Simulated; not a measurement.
Pa3+, configuration [Rn] 5f2. Calculated with a radial shooting solver on a logarithmic mesh with Libxc functionals: scalar-relativistic Kohn-Sham, PBEsol, spin-unpolarised, spherical densities, point nucleus.

Normalised radial functions P(r) = r R(r), r in bohr:

r	5f
0.001329	0.0000
0.001786	0.0000
0.002402	0.0000
0.003204	0.0000
0.004307	0.0000
0.005791	0.0000
0.007785	0.0000
0.01038	0.0001
0.01396	0.0003
0.01877	0.0010
0.02503	0.0026
0.03366	0.0070
0.04525	0.0177
0.06084	0.0417
0.08115	0.0880
0.1091	0.1695
0.1467	0.2821
0.1972	0.3871
0.263	0.4054
0.3536	0.2558
0.4754	-0.0743
0.6392	-0.4780
0.8526	-0.7740
1.146	-0.8628
1.541	-0.7508
2.055	-0.5369
2.763	-0.3032
3.715	-0.1289
4.995	-0.0370

5f: eigenvalue -24.303 eV, 1 radial node at r = 0.449 bohr, <r> = 1.48 bohr, 90 % of the charge inside 2.38 bohr.

Timing: the run behind this took 0.2 s (wall time) on one thread (processor not recorded).
